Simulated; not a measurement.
Po9+, 75 electrons, occupied as [Xe] 4f14 5d7.

Method: Dirac Kohn-Sham, LDA (Slater exchange, Perdew-Wang correlation), spin-unpolarised, spherical densities, finite nucleus; open shells are shared between the two j in proportion to 2j + 1; Fermi nuclear charge, rms radius 5.5628 fm; computed with a radial shooting solver on a logarithmic mesh with Libxc functionals.

Energy parts (Ry):
total: -44412.3710
kinetic: 52102.8168
electron-nucleus: -111998.6221
Hartree: 16263.8091
exchange-correlation: -780.3749

Orbitals (lengths in bohr, moments of r in powers of bohr; <r^-3> diverges for s and p1/2):
orbital  occ.  eigenvalue (Ry)      <r>  <r^-3>  small-component weight
1s1/2       2        -6842.981  0.01555       -                1.03e-01
2s1/2       2        -1242.540  0.06472       -                2.39e-02
2p1/2       2        -1195.778  0.05293       -                2.40e-02
2p3/2       4        -1015.440  0.06209   25460                2.10e-02
3s1/2       2        -309.1877   0.1683       -                8.08e-03
3p1/2       2        -287.8286   0.1588       -                8.04e-03
3p3/2       4        -247.3129   0.1754    6071                7.14e-03
3d3/2       4        -212.0518   0.1521    1070                7.04e-03
3d5/2       6        -203.4861   0.1571   863.6                6.80e-03
4s1/2       2        -79.56363   0.3701       -                2.82e-03
4p1/2       2        -70.20437   0.3703       -                2.73e-03
4p3/2       4        -60.12139   0.4053    1518                2.38e-03
4d3/2       4        -44.82533   0.4076   244.9                2.18e-03
4d5/2       6        -42.94084   0.4186   192.9                2.09e-03
4f5/2       6        -23.01342   0.4242   43.83                1.74e-03
4f7/2       8        -22.57057   0.4301   41.44                1.71e-03
5s1/2       2        -22.37129   0.7986       -                8.20e-04
5p1/2       2        -18.99661   0.8407       -                7.40e-04
5p3/2       4        -16.86457   0.9179   321.0                6.37e-04
5d3/2     2.8        -11.89675    1.052   41.21                4.83e-04
5d5/2     4.2        -11.58343    1.078   32.36                4.63e-04

The highest occupied level is 5d5/2 at -157.60 eV. Summed over all electrons, <r^2> = 22.78 bohr^2, which gives a Langevin (diamagnetic) susceptibility term of -18 x 10^-6 cm^3/mol. The density falls to 0.001 e/bohr^3 at r = 2.43 bohr. For comparison, the ionisation energy in NIST's Atomic Spectra Database is 166 eV (theoretical). In exact Kohn-Sham theory the highest level is minus the ionisation energy; the functional's error, spin-orbit coupling or QED terms that a run lacks, the filling of open shells and the uncertainty of a tabulated value can all part the two. The electron density at the nucleus is 3.202e+06 e/bohr^3.

Beside tabulated values, note that spin-unpolarised runs miss the spin-polarisation part of the exchange energy of open shells.

Time and hardware: the run behind this needed 0.16 s (wall time) on one thread (processor not recorded).
